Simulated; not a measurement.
Fractional charge and spin in the 6d shell of meitnerium: the spin-up occupation runs from 3 to 4 and the spin-down occupation from 2 to 3; the fullest corner is Mt, [Rn] 5f14 7s2 6d(up 4, down 3). Calculated with a radial shooting solver on a logarithmic mesh with Libxc functionals: scalar-relativistic Kohn-Sham, PBEsol, spin-polarised, spherical densities, finite nucleus; Fermi nuclear charge, rms radius of each element as measured or else 0.836 A^(1/3) + 0.57 fm. Energy (eV) above the fullest corner. The planes named below are the two flat planes that join the four corners, with an edge along up + down = one added electron.

down \ up,3,3.25,3.5,3.75,4
2,30.968,24.764,19.222,14.327,10.064
2.25,24.915,19.407,14.544,10.311,6.692
2.5,19.517,14.688,10.488,6.899,3.904
2.75,14.760,10.593,7.037,4.072,1.680
3,10.629,7.105,4.173,1.812,0.000

Corners above the fullest one (they belong to Mt+ and the next ion): (up 4, down 2) 10.064 eV, (up 3, down 3) 10.629 eV, (up 3, down 2) 30.968 eV. With half an added electron in each spin the energy lies 0.141 eV from the planes, and with half an added electron in spin up alone -1.294 eV. The planes are only a guide here: the flat-plane condition holds for ground states with one frontier orbital, while this shell is degenerate and averaged over m.

Run times: 25 timed runs behind this took 0.37 to 0.45 s of wall time each (median 0.4 s), on one thread of Intel Xeon Platinum 8488C. The hosts were shared, so the times are rough.
